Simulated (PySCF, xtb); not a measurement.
Si(F)2(H)(NCO) (CHF₂NOSi), SMILES N(=C=O)[SiH](F)F. The values are those of a single conformer.

Harmonic wavenumbers (cm⁻¹) from GFN2-xTB in xtb at its own minimum, in rising order: 19, 80, 203, 208, 284, 494, 502, 622, 628, 690, 870, 918, 1552, 2500, 2526.

### Question
What does B3LYP-D3(BJ)/def2-SVP run with PySCF give at its own minimum? (The exact figures need the calculation; the answer reports its results.)

### Answer
53, 61, 281, 290, 389, 618, 622, 626, 839, 842, 909, 988, 1552, 2361, 2463. Paired by order, the mean absolute difference is 83 cm⁻¹ and the zero-point energies are 17.3 and 18.4 kcal/mol.
